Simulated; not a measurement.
**Nudged elastic band run: AlFH4NO**

The input (input.yaml):

```yaml
crystal:
  periodic: [false, false, false]
  atoms:
    - { symbol: Al, position_ang: [-0.131267, 0.129045, 0.321884] }
    - { symbol: F, position_ang: [-0.450014, 1.662862, 0.897398] }
    - { symbol: "N", position_ang: [1.504496, -0.002789, -0.574182] }
    - { symbol: H, position_ang: [1.797752, -0.906897, -0.945191] }
    - { symbol: H, position_ang: [2.325325, 0.483303, -0.213205] }
    - { symbol: O, position_ang: [-1.357575, -0.832641, -0.35142] }
    - { symbol: H, position_ang: [-2.295144, -0.646514, -0.364515] }
    - { symbol: H, position_ang: [0.919826, -0.733069, 1.347733] }
magnetization:
  spin_polarized: true
  initial_magnetization: 1
basis:
  gaussian: { orbitals: def2-SVP }
hamiltonian:
  xc: r2scanh
  dispersion: d4
neb:
  order_check: false
  images: 5
  f_tol: 0.05
  max_iterations: 60
  spring: 0.1
  final_atoms:
    - { symbol: Al, position_ang: [0.57685613, -0.42101662, 0.69658739] }
    - { symbol: F, position_ang: [0.07983767, 1.03757078, 1.43043762] }
    - { symbol: "N", position_ang: [1.82474592, -0.20412956, -0.56184864] }
    - { symbol: H, position_ang: [2.43112648, -0.93841461, -0.90480175] }
    - { symbol: H, position_ang: [2.21558897, 0.70023309, -0.80682432] }
    - { symbol: O, position_ang: [-1.29571255, -0.34677702, -0.13754603] }
    - { symbol: H, position_ang: [-1.89701329, -1.08535186, 0.02291209] }
    - { symbol: H, position_ang: [-1.62203034, 0.4111858, 0.37958564] }
  initial_path:
    images:
      - { positions_ang: [[-0.131267, 0.129045, 0.321884], [-0.450014, 1.662862, 0.897398], [1.504496, -0.002789, -0.574182], [1.797752, -0.906897, -0.945191], [2.325325, 0.483303, -0.213205], [-1.357575, -0.832641, -0.35142], [-2.295144, -0.646514, -0.364515], [0.919826, -0.733069, 1.347733]] }
      - { positions_ang: [[-0.08671448, 0.08705041, 0.20931258], [-0.29707354, 1.20714983, 1.23225087], [1.55682756, -0.06163732, -0.70434348], [1.9007081, -0.98293853, -0.98847048], [2.26100787, 0.5474204, -0.6015167], [-1.41893654, -0.58721711, -0.53287965], [-2.21991821, -0.72773904, -0.43033564], [0.61749823, -0.32878864, 1.9344845]] }
      - { positions_ang: [[-0.04216195, 0.04505583, 0.09674115], [-0.14413308, 0.75143765, 1.56710373], [1.60915912, -0.12048563, -0.83450497], [2.0036642, -1.05898005, -1.03174997], [2.19669075, 0.61153779, -0.98982839], [-1.48029807, -0.34179322, -0.71433929], [-2.14469241, -0.80896408, -0.49615628], [0.31517045, 0.07549171, 2.52123601]] }
      - { positions_ang: [[0.00239057, 0.00306124, -0.01583027], [0.00880737, 0.29572548, 1.9019566], [1.66149068, -0.17933395, -0.96466645], [2.10662029, -1.13502158, -1.07502945], [2.13237362, 0.67565519, -1.37814009], [-1.54165961, -0.09636934, -0.89579894], [-2.06946662, -0.89018911, -0.56197691], [0.01284268, 0.47977207, 3.10798751]] }
      - { positions_ang: [[0.19387909, -0.13829805, 0.22164229], [0.03248414, 0.54300725, 1.7447836], [1.7159091, -0.18759915, -0.83039385], [2.21478902, -1.06948592, -1.01828688], [2.16011207, 0.68384782, -1.1877015], [-1.45967725, -0.17983856, -0.64304797], [-2.01198218, -0.95524336, -0.36701391], [-0.53211499, 0.45690998, 2.19852022]] }
      - { positions_ang: [[0.38536761, -0.27965733, 0.45911484], [0.0561609, 0.79028901, 1.58761061], [1.77032751, -0.19586436, -0.69612124], [2.32295775, -1.00395026, -0.96154432], [2.18785052, 0.69204045, -0.99726291], [-1.3776949, -0.26330779, -0.390297], [-1.95449773, -1.02029761, -0.17205091], [-1.07707267, 0.43404789, 1.28905293]] }
      - { positions_ang: [[0.57685613, -0.42101662, 0.69658739], [0.07983767, 1.03757078, 1.43043762], [1.82474592, -0.20412956, -0.56184864], [2.43112648, -0.93841461, -0.90480175], [2.21558897, 0.70023309, -0.80682432], [-1.29571255, -0.34677702, -0.13754603], [-1.89701329, -1.08535186, 0.02291209], [-1.62203034, 0.4111858, 0.37958564]] }
```

Launched with:

```bash
$ dft run input.yaml --threads 4 --pin off --max-ram 5120MiB --backend cpu --events-out ev --progress --plain --runs-dir out
```

Output, in part (warnings, iteration lines, the closing report on the highest movable image, with atoms numbered from 0):

```
NEB end point (image 0): max|allowed force component| = 1.194e-2 eV/Å (the criterion of neb.relax_end_points is 1.000e-2)
NEB end point (image 6): max|allowed force component| = 2.110e-2 eV/Å (the criterion of neb.relax_end_points is 1.000e-2)
NEB iter   1: max|band force component| = 2.040e1 eV/Å  barrier→ = 5.5862 eV  barrier← = 5.3828 eV  Δτ_max = 0.1985 Å  (217 SCF iters)
NEB iter   2: max|band force component| = 3.776e0 eV/Å  barrier→ = 2.5297 eV  barrier← = 2.3263 eV  Δτ_max = 0.2000 Å  (178 SCF iters)
NEB iter   3: max|band force component| = 2.812e0 eV/Å  barrier→ = 2.0829 eV  barrier← = 1.8795 eV  Δτ_max = 0.1944 Å  (173 SCF iters)
NEB iter   4: max|band force component| = 2.397e0 eV/Å  barrier→ = 1.6366 eV  barrier← = 1.4332 eV  Δτ_max = 0.1951 Å  (162 SCF iters)
NEB iter   5: max|band force component| = 1.131e0 eV/Å  barrier→ = 1.4489 eV  barrier← = 1.2455 eV  Δτ_max = 0.1960 Å  (157 SCF iters)
NEB iter   6: max|band force component| = 7.487e-1 eV/Å  barrier→ = 1.4165 eV  barrier← = 1.2131 eV  Δτ_max = 0.1980 Å  (155 SCF iters)
NEB iter   7: max|band force component| = 4.843e-1 eV/Å  barrier→ = 1.4087 eV  barrier← = 1.2053 eV  CI = image 4  Δτ_max = 0.1965 Å  (157 SCF iters)
NEB iter   8: max|band force component| = 2.858e0 eV/Å  barrier→ = 1.7735 eV  barrier← = 1.5701 eV  CI = image 4  Δτ_max = 0.1002 Å  (158 SCF iters)
NEB iter   9: max|band force component| = 2.904e0 eV/Å  barrier→ = 1.7757 eV  barrier← = 1.5723 eV  CI = image 4  Δτ_max = 0.2000 Å  (145 SCF iters)
NEB iter  10: max|band force component| = 2.431e0 eV/Å  barrier→ = 1.6481 eV  barrier← = 1.4447 eV  CI = image 4  Δτ_max = 0.1977 Å  (157 SCF iters)
NEB iter  11: max|band force component| = 1.881e0 eV/Å  barrier→ = 1.5581 eV  barrier← = 1.3547 eV  CI = image 4  Δτ_max = 0.2000 Å  (152 SCF iters)
NEB iter  12: max|band force component| = 6.390e-1 eV/Å  barrier→ = 1.4276 eV  barrier← = 1.2242 eV  CI = image 4  Δτ_max = 0.1972 Å  (148 SCF iters)
NEB iter  13: max|band force component| = 5.979e-1 eV/Å  barrier→ = 1.4219 eV  barrier← = 1.2185 eV  CI = image 4  Δτ_max = 0.1971 Å  (146 SCF iters)
NEB iter  14: max|band force component| = 1.125e0 eV/Å  barrier→ = 1.4495 eV  barrier← = 1.2461 eV  CI = image 4  Δτ_max = 0.1007 Å  (151 SCF iters)
NEB iter  15: max|band force component| = 4.594e-1 eV/Å  barrier→ = 1.4331 eV  barrier← = 1.2297 eV  CI = image 4  Δτ_max = 0.1934 Å  (146 SCF iters)
NEB iter  16: max|band force component| = 1.160e0 eV/Å  barrier→ = 1.4314 eV  barrier← = 1.2280 eV  CI = image 4  Δτ_max = 0.0993 Å  (142 SCF iters)
NEB iter  17: max|band force component| = 3.394e-1 eV/Å  barrier→ = 1.4265 eV  barrier← = 1.2231 eV  CI = image 4  Δτ_max = 0.0815 Å  (140 SCF iters)
NEB iter  18: max|band force component| = 1.580e-1 eV/Å  barrier→ = 1.4221 eV  barrier← = 1.2187 eV  CI = image 4  Δτ_max = 0.0995 Å  (137 SCF iters)
NEB iter  19: max|band force component| = 3.239e-1 eV/Å  barrier→ = 1.4231 eV  barrier← = 1.2197 eV  CI = image 4  Δτ_max = 0.0501 Å  (139 SCF iters)
NEB iter  20: max|band force component| = 1.276e-1 eV/Å  barrier→ = 1.4218 eV  barrier← = 1.2184 eV  CI = image 4  Δτ_max = 0.0379 Å  (136 SCF iters)
NEB iter  21: max|band force component| = 8.965e-2 eV/Å  barrier→ = 1.4207 eV  barrier← = 1.2173 eV  CI = image 4  Δτ_max = 0.0473 Å  (135 SCF iters)
NEB iter  22: max|band force component| = 4.403e-2 eV/Å  barrier→ = 1.4209 eV  barrier← = 1.2175 eV  CI = image 4  Δτ_max = 0.0000 Å  (290 SCF iters)
Total energy: -12906.07438653 eV, -474.2894856534 hartree
Atom 0 at     0.104928    -0.663888     0.081411 Å, force     0.014998    -0.006044    -0.037475 eV/Å
Atom 1 at    -0.027640     0.780244     1.700109 Å, force    -0.001747     0.002875     0.030705 eV/Å
Atom 2 at     1.641392    -0.192860    -0.689402 Å, force    -0.033640    -0.010562     0.014504 eV/Å
Atom 3 at     2.562360    -0.528217    -0.439919 Å, force    -0.001105     0.003426     0.004463 eV/Å
Atom 4 at     1.678353     0.293033    -1.579387 Å, force    -0.001109     0.001045    -0.001198 eV/Å
Atom 5 at    -1.316703    -0.178204    -0.757059 Å, force     0.036086     0.007643     0.007579 eV/Å
Atom 6 at    -2.164225    -0.610688    -0.656436 Å, force    -0.013183    -0.007411     0.008634 eV/Å
Atom 7 at    -0.165067     0.253879     2.459186 Å, force    -0.000300     0.009027    -0.027213 eV/Å
Dipole moment:    -0.022200    -0.094968     0.599629 e Å
```

The forces met the threshold. Another band between the same ends (5 images) ends at a top of the same energy, where a vibrational analysis finds 1 clearly imaginary mode.

Final band (atoms are numbered from 1 in the order of the input):

| image | path coordinate (Å) | energy (kJ/mol) | Al1–H8 (Å) | O6–H8 (Å) |
| --- | --- | --- | --- | --- |
| 0 | 0.00 | 0.0 | 1.70 | 2.84 |
| 1 | 2.41 | 67.4 | 3.24 | 3.99 |
| 2 | 4.83 | 69.3 | 4.15 | 5.02 |
| 3 | 7.24 | 69.6 | 4.33 | 4.93 |
| 4 | 9.67 | 137.1 | 2.56 | 3.44 |
| 5 | 11.38 | 87.9 | 2.06 | 1.49 |
| 6 | 13.09 | 19.6 | 2.37 | 0.97 |

Time of the run: 110 s on 4 threads of Intel(R) Xeon(R) 6975P-C (Granite Rapids) (shared host), peak memory 0.28 GiB.
